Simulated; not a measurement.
Values are calculated unless marked as measured or tabulated.
Dispersion coefficients C6 (hartree bohr^6) between ground-configuration atoms and ions, from the Casimir-Polder integral (3/pi) of alpha_A(iw) alpha_B(iw). Level of theory: non-relativistic Kohn-Sham, LDA (Slater exchange, Perdew-Wang correlation), spin-polarised, spherical densities, point nucleus; open shells are filled with parallel spins first (spin-orbit coupling, left out, can overturn this in heavy ions) (a radial shooting solver on a logarithmic mesh with Libxc functionals). Response by self-consistent Sternheimer equations with the Hartree and adiabatic LDA kernel. For heavy and open-shell atoms this level of theory can miss by tens of per cent.

C6       Ir      V   Th3+     Tc   Tm3+   Pr3+
Ir    755.9
V     811.6  896.5
Th3+  213.3  205.7  84.21
Tc    851.8  929.3  227.0  968.7
Tm3+  105.1  98.43  45.11  110.2  24.92
Pr3+  151.4  144.4  61.50  160.2  33.23  45.04

Static polarisabilities (bohr^3): Ir ([Xe] 4f14 5d7 6s2) 67.68, V ([Ar] 3d3 4s2) 85.09, Th3+ ([Rn] 5f1) 10.79, Tc ([Kr] 4d5 5s2) 84.82, Tm3+ ([Xe] 4f12) 4.753, Pr3+ ([Xe] 4f2) 7.309. The combination rule 2 Ca Cb / ((alpha_b/alpha_a) Ca + (alpha_a/alpha_b) Cb) gives 814.8 for V-Ir, against 811.6 from the integral.

Time and hardware: 6 timed runs behind this took 0.75 to 2.2 s of wall time each (median 1.6 s), on one thread (processor not recorded).
